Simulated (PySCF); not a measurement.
Geometry (Å), atoms numbered from 1 in this order:
```xyz
21

Zr   -0.060    0.003    0.000
O    -1.192   -1.256    0.917
C    -2.043   -2.068    1.641
O    -0.960    0.660   -1.569
C    -1.662    1.161   -2.648
O     0.371    1.468    1.173
C     0.636    2.556    1.981
O     1.605   -0.891   -0.541
Si    3.020   -1.632   -0.952
H    -3.002   -2.213    1.113
H    -2.267   -1.633    2.632
H    -1.596   -3.065    1.806
H    -2.689    0.754   -2.681
H    -1.738    2.262   -2.599
H    -1.167    0.900   -3.600
H    -0.123    2.660    2.777
H     0.642    3.496    1.399
H     1.622    2.458    2.469
H     3.841   -1.910    0.268
H     2.753   -2.930   -1.645
H     3.821   -0.763   -1.870
```

Geometry: PBE0-D3(BJ)/def2-SVP; GIAO shifts from PySCF 2.14, gas phase, scalar relativity only through the core potential, averaged over equivalent atoms.

At wB97X-D/pcSseg-1 (def2-TZVP on Zr) (243 basis functions, 92 s wall time on 1 thread of an Arm Neoverse V1, shared host):
| atoms | δ (ppm) |
| --- | --- |
| O8 | 171.1 |
| O2/O4/O6 | 164.5 |
| C3/C5/C7 | 60.4 |
| Si9 | -42.6 |
| H19/H20/H21 | 4.81 |
| H10/H11/H12/H13/H14/H15/H16/H17/H18 | 3.89 |

Scale: $^{17}$O (333.19 ppm) against H2O; $^{13}$C (184.54 ppm) and $^{29}$Si (352.93 ppm) and $^{1}$H (31.38 ppm) against TMS (reference shieldings calculated alike).

Predict the values at PBE0/pcSseg-1 (def2-TZVP on Zr) on the same geometry.

Results:


| atoms | δ at PBE0/pcSseg-1 (def2-TZVP on Zr) | change |
| --- | --- | --- |
| O8 | 182.1 | +11.0 |
| O2/O4/O6 | 177.7 | +13.2 |
| C3/C5/C7 | 61.4 | +1.0 |
| Si9 | -41.7 | +0.9 |
| H19/H20/H21 | 4.92 | +0.11 |
| H10/H11/H12/H13/H14/H15/H16/H17/H18 | 3.98 | +0.09 |

References, each an isolated molecule treated in the same way: $^{17}$O (σref 334.56) against H2O; TMS for $^{13}$C (σref 184.41) and $^{29}$Si (σref 351.99) and $^{1}$H (σref 31.27).

The largest change is at O2/O4/O6 (oxygen bonded to C, Zr). Cost: 243 basis functions, 110 s wall time on 1 thread of an Arm Neoverse V1, shared host.

Zr is described by an effective core potential, so it has no shielding of its own here; spin–orbit effects on the atoms bonded to it, which can be large, are absent, and the values of these neighbours are rough. Experimental scales use liquid or dissolved standards, which lie at an offset from isolated H2O (liquid H2O: subtract about 36 ppm).
